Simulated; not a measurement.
`C[SiH2][SiH](C)F` + `C[CH2][ZnH]` → `C[SiH](F)[ZnH]` + `CC[SiH2]C`  (redistribution)

Calculated with an electronic-structure code (gas phase, PBE0-D4/def2-TZVP geometries, no zero-point term in ΔE). CBS: MP2 limit from def2 TZ/QZ plus the TZ coupled-cluster correction, frozen cores. Functionals use def2-TZVPP. B3LYP here is the variant with VWN-RPA as its local correlation; programs differ in this. Scalar relativity is left out up to krypton. Each species was taken in one conformer, which may not be the lowest.

`C[SiH2][SiH](C)F`:

Z-matrix (Å, degrees):
```
C
Si 1 1.876
H 1 1.092 2 110.9
H 1 1.092 2 110.5 3 120.1
H 1 1.092 2 110.7 3 -120.2
Si 2 2.346 1 112.0 3 -179.5
H 2 1.493 1 110.4 3 60.5
H 2 1.492 1 110.4 3 -57.7
F 6 1.614 2 108.2 1 55.5
C 6 1.861 2 113.4 1 176.0
H 6 1.492 2 110.5 1 -60.4
H 10 1.093 6 110.8 2 -178.1
H 10 1.092 6 111.3 2 -57.3
H 10 1.094 6 110.0 2 62.4
```

`C[CH2][ZnH]`:

Cartesian coordinates in Å:
```
C -0.031 -0.560 -0.992
C 0.095 0.627 -0.036
Zn -0.069 0.199 1.864
H 0.736 -1.318 -0.806
H 0.071 -0.254 -2.039
H -0.999 -1.060 -0.899
H -0.663 1.382 -0.275
H 1.060 1.126 -0.184
H -0.199 -0.141 3.368
```

`C[SiH](F)[ZnH]`:

Cartesian coordinates in Å:
```
C -1.066 -0.328 -0.831
Si 0.679 -0.006 -0.244
F 1.271 1.217 -1.125
Zn 0.882 0.574 2.076
H -1.479 -1.199 -0.314
H -1.722 0.523 -0.634
H -1.079 -0.534 -1.904
H 1.505 -1.198 -0.607
H 1.009 0.951 3.583
```

`CC[SiH2]C`:

Z-matrix (Å, degrees):
```
C
C 1 1.526
H 1 1.093 2 111.5
H 1 1.093 2 111.7 3 120.0
H 1 1.093 2 111.4 3 -119.8
Si 2 1.878 1 113.9 3 61.2
H 2 1.096 1 110.3 3 -60.8
H 2 1.096 1 110.3 3 -177.4
C 6 1.873 2 111.8 1 -60.0
H 6 1.493 2 109.1 1 61.0
H 6 1.492 2 109.4 1 178.5
H 9 1.093 6 110.9 2 -59.4
H 9 1.092 6 110.9 2 -179.3
H 9 1.093 6 111.2 2 60.8
```

Problem. Is it downhill or uphill in electronic energy at CCSD(T)/CBS, and by how much? (Estimate.)

Solution. The calculation gave: Downhill: ΔE = -8.3 kcal/mol.

Problem. What do these levels give: PBE0-D4, ωB97X-V, B2PLYP, PBE, r2SCAN, PBE0, B3LYP, MP2/def2-TZVPP, HF/def2-QZVPP, MP2/def2-QZVPP, MP2/CBS(def2), CCSD/CBS(def2)? (Best estimate.)

Solution. Computed: PBE0-D4 -8.3, ωB97X-V -8.7, B2PLYP -8.4, PBE -7.3, r2SCAN -7.9, PBE0 -8.2, B3LYP -8.6, MP2/def2-TZVPP -7.6, HF/def2-QZVPP -11.3, MP2/def2-QZVPP -7.8, MP2/CBS(def2) -8.0, CCSD/CBS(def2) -8.9 kcal/mol.

Largest T1 diagnostic among the species: 0.014.

In def2-TZVPP, CCSD(T) changes the Hartree–Fock value by +3.5 kcal/mol (the triples alone add +0.5 kcal/mol) and MP2 changes it by +3.8 kcal/mol. From PBE to PBE0 (25 % exact exchange), in def2-TZVPP and without D4, ΔE moves by −1.0 kcal/mol.

Wall-clock times of runs on species here (9 to 14 atoms): PBE0-D4/def2-TZVPP single point (4 runs), 1.9 to 2.3 s each; wB97X-V/def2-TZVPP single point (4 runs), 4.5 to 6.5 s each; PBE0-D4/def2-TZVP relaxation (4 runs), 11 to 14 s each; MP2/def2-QZVPP single point (2 runs), 14 to 18 s each; PBE0-D4/def2-TZVP vibrational analysis (3 runs), 71 s to 1.9 min each; CCSD(T)/def2-TZVPP single point (2 runs), 76 s to 4.3 min each. They ran on 4 threads of various AMD EPYC, Arm Neoverse and Intel Xeon processors. The hosts were shared with other jobs. The program was a development build.
